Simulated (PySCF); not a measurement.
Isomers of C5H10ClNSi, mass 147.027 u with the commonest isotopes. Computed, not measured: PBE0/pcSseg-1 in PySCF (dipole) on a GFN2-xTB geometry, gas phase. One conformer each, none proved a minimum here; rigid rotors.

Question: Order these by rotational constant B, largest first.
A. `[CH2:1]=[CH:2][CH2:3][Si@H:4]([Cl:5])/[N:6]=[CH:7]\[CH3:8]` with C1–C2–C3–Si4 109°, C2–C3–Si4–Cl5 -178°, C3–Si4–N6–C7 -113°
B. `[H]/[N:6]=[C:5](\[C:2](=[CH2:1])[SiH2:3][Cl:4])[CH2:7][CH3:8]` with C1–C2–Si3–Cl4 -4°, C1–C2–C5–N6 -118°, C2–C5–C7–C8 63°
C. `[CH3:1][CH2:2][Si@@H:3]([C:4]#[N:5])[CH2:6][CH2:7][Cl:8]` with C1–C2–Si3–C4 -49°, C2–Si3–C6–C7 -169°, Si3–C6–C7–Cl8 -58°
D. `[CH3:1][CH2:2][CH2:3][Si@@H:4]([Cl:5])[CH2:6][C:7]#[N:8]` with C1–C2–C3–Si4 180°, C2–C3–Si4–Cl5 64°, C3–Si4–C6–C7 61°

Answer: A (1107 MHz), D (934.4 MHz), C (788.3 MHz), B (737.8 MHz).

Question: Order these by out-of-plane moment Σ m c² = (Ia + Ib − Ic)/2, smallest first.
A. `[CH3:1][CH2:2][Si@@H:3]([C:4]#[N:5])[CH2:6][CH2:7][Cl:8]` with C1–C2–Si3–C4 -49°, C2–Si3–C6–C7 -169°, Si3–C6–C7–Cl8 -58°
B. `[CH3:1][CH2:2][CH2:3][Si@@H:4]([Cl:5])[CH2:6][C:7]#[N:8]` with C1–C2–C3–Si4 180°, C2–C3–Si4–Cl5 64°, C3–Si4–C6–C7 61°
C. `[CH2:1]=[CH:2][CH2:3][Si@H:4]([Cl:5])/[N:6]=[CH:7]\[CH3:8]` with C1–C2–C3–Si4 109°, C2–C3–Si4–Cl5 -178°, C3–Si4–N6–C7 -113°
D. `[H]/[N:6]=[C:5](\[C:2](=[CH2:1])[SiH2:3][Cl:4])[CH2:7][CH3:8]` with C1–C2–Si3–Cl4 -4°, C1–C2–C5–N6 -118°, C2–C5–C7–C8 63°

Answer: B (21.60 u·Å²), C (37.59 u·Å²), A (65.50 u·Å²), D (89.68 u·Å²).

Question: Order these by dipole moment, smallest first.
A. `[H]/[N:6]=[C:5](\[C:2](=[CH2:1])[SiH2:3][Cl:4])[CH2:7][CH3:8]` with C1–C2–Si3–Cl4 -4°, C1–C2–C5–N6 -118°, C2–C5–C7–C8 63°
B. `[CH3:1][CH2:2][Si@@H:3]([C:4]#[N:5])[CH2:6][CH2:7][Cl:8]` with C1–C2–Si3–C4 -49°, C2–Si3–C6–C7 -169°, Si3–C6–C7–Cl8 -58°
C. `[CH3:1][CH2:2][CH2:3][Si@@H:4]([Cl:5])[CH2:6][C:7]#[N:8]` with C1–C2–C3–Si4 180°, C2–C3–Si4–Cl5 64°, C3–Si4–C6–C7 61°
D. `[CH2:1]=[CH:2][CH2:3][Si@H:4]([Cl:5])/[N:6]=[CH:7]\[CH3:8]` with C1–C2–C3–Si4 109°, C2–C3–Si4–Cl5 -178°, C3–Si4–N6–C7 -113°

Answer: A (1.17 D), C (2.67 D), D (3.31 D), B (4.34 D).

```json
{"SMILES": "C=CC[Si@H](Cl)/N=C\\C", "point group": "C1", "Ia (u·Å²)": "386.60", "Ib (u·Å²)": "456.41", "Ic (u·Å²)": "767.82", "κ": "0.38", "μa (D)": "1.42", "μb (D)": "2.90", "μc (D)": "0.71"}
{"SMILES": "CCC[Si@@H](Cl)CC#N", "point group": "C1", "Ia (u·Å²)": "367.16", "Ib (u·Å²)": "540.84", "Ic (u·Å²)": "864.79", "κ": "-0.12", "μa (D)": "2.03", "μb (D)": "1.61", "μc (D)": "0.66"}
{"SMILES": "CC[Si@@H](C#N)CCCl", "point group": "C1", "Ia (u·Å²)": "240.75", "Ib (u·Å²)": "641.13", "Ic (u·Å²)": "750.87", "κ": "-0.84", "μa (D)": "1.11", "μb (D)": "4.10", "μc (D)": "0.90"}
{"SMILES": "[H]/N=C(/CC)C(=C)[SiH2]Cl", "point group": "C1", "Ia (u·Å²)": "199.14", "Ib (u·Å²)": "685.01", "Ic (u·Å²)": "704.79", "κ": "-0.98", "μa (D)": "0.00", "μb (D)": "1.03", "μc (D)": "0.54"}
```

Run times: 4 timed runs behind this (PBE0/pcSseg-1 NMR shielding; inputs of 18 atoms) needed 23 to 78 s of wall time each, on one thread of AMD EPYC 9R45 or Arm Neoverse N1. The hosts were shared with other jobs.
